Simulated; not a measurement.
`CC(F)(F)[SeH]` + H₂Se → `[SeH][SeH]` + `CC(F)F` at 400 K and 1 bar (ligand exchange at the Se–C bond).

Computed with an electronic-structure code on PBE0-D4/def2-TZVP structures; ΔE is electronic, products minus reactants. CBS: MP2 limit from def2 TZ/QZ plus the TZ coupled-cluster correction, frozen cores. For Se outer-core shells are correlated without core-valence functions, which leaves a few kJ/mol of doubt a bond. Scalar relativity is left out up to krypton. Each species was taken in one conformer, which may not be the lowest.

```json
{"species": "`CC(F)(F)[SeH]`", "CCSD(T)/CBS energy (Eh)": "-2678.79339", "H − E (kJ/mol)": "180.3", "S (J/(mol·K))": "363.2"}
{"species": "H₂Se", "CCSD(T)/CBS energy (Eh)": "-2401.89790", "H − E (kJ/mol)": "49.4", "S (J/(mol·K))": "229.5"}
{"species": "`[SeH][SeH]`", "CCSD(T)/CBS energy (Eh)": "-4802.61264", "H − E (kJ/mol)": "59.8", "S (J/(mol·K))": "294.4"}
{"species": "`CC(F)F`", "CCSD(T)/CBS energy (Eh)": "-278.09861", "H − E (kJ/mol)": "180.4", "S (J/(mol·K))": "302.7"}
```

H − E and S are ideal-gas, rigid-rotor, harmonic terms from PBE0-D4/def2-TZVP, for one conformer and one mirror image of each species. 1 Eh = 2625.50 kJ/mol, R = 8.31446 J/(mol·K).

Question: By hand: ΔE, ΔH, ΔS and ΔG.

Answer: ΔE = (-4802.61264) + (-278.09861) − (-2678.79339) − (-2401.89790) = -0.01996 Eh = -52.4 kJ/mol. Δ(H − E) = 59.8 + 180.4 − 180.3 − 49.4 = 10.5, so ΔH = -41.9 kJ/mol. ΔS = 294.4 + 302.7 − 363.2 − 229.5 = 4.4 J/(mol·K). ΔG = -41.9 − 400 × (4.4)/1000 = -43.7 kJ/mol.

Question: By hand: the equilibrium constant, and the temperature at which ΔG would vanish if ΔH and ΔS stayed fixed.

Answer: log₁₀ K = −ΔG/(RT ln 10) = 5.7. ΔH and −TΔS have one sign here, so there is no such temperature.

The number of gas molecules stays the same, so ΔS is small and ΔH decides. A doubt of 5 kJ/mol in ΔE shifts log₁₀ K by 0.7 here. Other conformers and mirror images would add mixing entropy, several J/(mol·K) or more a flexible species. These are equilibria of isolated gas molecules and say nothing of rates. Largest T1 diagnostic: 0.011 (customary marks: 0.02 for closed shells, 0.045 for open ones).

ΔS is within the doubt of such terms, so its sign, and with it that verdict, could turn.

Wall times of runs on species here (3 to 9 atoms): PBE0-D4/def2-TZVP relaxation (4 runs), 3.7 to 19 s each; PBE0-D4/def2-TZVP vibrational analysis (4 runs), 4.5 to 87 s each. They ran on 2 to 4 threads of various AMD EPYC, Arm Neoverse and Intel Xeon processors (where recorded). Some hosts were shared, and the program was a development build.
